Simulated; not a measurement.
Values are calculated unless marked as measured or tabulated.
P V, 11 electrons, occupied as [Ne] 3s1.

Code: a radial shooting solver on a logarithmic mesh with Libxc functionals. Model: non-relativistic Kohn-Sham, LDA (Slater exchange, Perdew-Wang correlation), spin-polarised, spherical densities, point nucleus; open shells are filled with parallel spins first.

Energy parts (hartree):
total: -335.88417
kinetic: 335.22833
electron-nucleus: -777.94262
Hartree: 127.24649
exchange-correlation: -20.41638

Orbitals (lengths in bohr, moments of r in powers of bohr; r(max) is where P^2 peaks):
orbital	occ.	eigenvalue (hartree)	<r^4>	<1/r>	r(max)
1s up	1	-78.21481	0.0005514	14.52	0.06823
1s down	1	-78.20449	0.0005514	14.52	0.06823
2s up	1	-8.39286	0.1907	2.809	0.4208
2s down	1	-8.37942	0.1886	2.812	0.4209
2p up	3	-6.64784	0.1843	2.720	0.3528
2p down	3	-6.63421	0.1810	2.723	0.3528
3s up	1	-2.18678	12.67	0.8715	1.429
3s down	0	-2.08184	13.23	0.8696	1.423
3p up	0	-1.79446	17.62	0.7967	1.521
3p down	0	-1.69384	19.03	0.7891	1.521
3d up	0	-1.26098	29.63	0.6294	1.615
3d down	0	-1.17153	34.87	0.6168	1.634
4s up	0	-0.93475	221.0	0.4224	3.241
4s down	0	-0.90784	242.7	0.4110	3.317
4f up	0	-0.57577	372.4	0.3055	3.233
4f down	0	-0.55049	468.5	0.2857	3.488

The highest occupied level is 3s up at -59.505 eV. Summed over all electrons, <r^2> = 5.311 bohr^2, which gives a Langevin (diamagnetic) susceptibility term of -4.21 x 10^-6 cm^3/mol. The electron density at the nucleus is 2172 e/bohr^3. Virial ratio -V/T = 2.00196. Spin moment in Bohr magnetons: 1. For comparison, the ionisation energy in NIST's Atomic Spectra Database is 65.025 eV (measured). In exact Kohn-Sham theory the highest level is minus the ionisation energy, but local and semilocal functionals leave it too shallow, through self-interaction and a potential that decays too fast; potentials with the right tail come closer.

Timing: the calculation behind this took 0.09 s on one thread (processor not recorded).
